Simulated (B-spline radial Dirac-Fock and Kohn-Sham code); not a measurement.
## Bh: non-radiative channels of the M2 vacancy

System: the Bh atom in the configuration [Rn] 5f14 6d5 7s2 (predicted ground configuration).

These are calculated numbers from a radial atomic solver; the model is independent-particle radiative and Coulomb Auger rates from relativistic LDA hole-state orbitals, with Dirac-Fock energies. Kinetic energies are configuration averages from the vacuum level; the two-hole energies are estimated from single-hole states.

| transition | kinetic energy (eV) | width (meV) | share (%) |
| --- | --- | --- | --- |
| M2-M4N1 | 127.3 | 820 | 4.8 |
| M2-M4N2 | 356.7 | 879 | 5.1 |
| M2-M3N4 | 546.8 | 223 | 1.3 |
| M2-M3N5 | 644.5 | 332 | 1.9 |
| M2-M5N2 | 713.0 | 987 | 5.8 |
| M2-M4N3 | 926.9 | 310 | 1.8 |
| M2-M3N6 | 1109.5 | 435 | 2.5 |
| M2-M3N7 | 1138.4 | 318 | 1.9 |
| M2-M4N4 | 1282.4 | 277 | 1.6 |
| M2-M4N5 | 1377.3 | 670 | 3.9 |
| M2-M4N6 | 1846.8 | 2580 | 15.1 |
| M2-M4N7 | 1871.9 | 4130 | 24.2 |
| M2-M4O1 | 2064.1 | 224 | 1.3 |
| M2-M4O2 | 2165.0 | 195 | 1.1 |
| M2-M5N6 | 2200.8 | 185 | 1.1 |
| M2-M4O5 | 2492.4 | 151 | 0.9 |
| M2-M5O2 | 2521.8 | 160 | 0.9 |
| M2-M4O6 | 2668.2 | 309 | 1.8 |
| M2-M4O7 | 2672.2 | 511 | 3.0 |
| M2-N2N3 | 4423.2 | 171 | 1.0 |
| M2-N2N4 | 4783.7 | 177 | 1.0 |
| M2-N2N5 | 4872.8 | 267 | 1.6 |
| M2-N2N7 | 5366.0 | 170 | 1.0 |
| M2-N6N7 | 6849.0 | 173 | 1.0 |

Coster-Kronig rates are the weakest part of this model and often come out 1.5 to 2.5 times too large. The listed channels hold 86 % of the non-radiative rate. Summed by principal shells, of 17.1 eV in all: MMN 73.9 %, MMO 12.6 %, MNN 8.5 %, MNO 3.1 %, MMP 1.0 %, MNP 0.3 %.
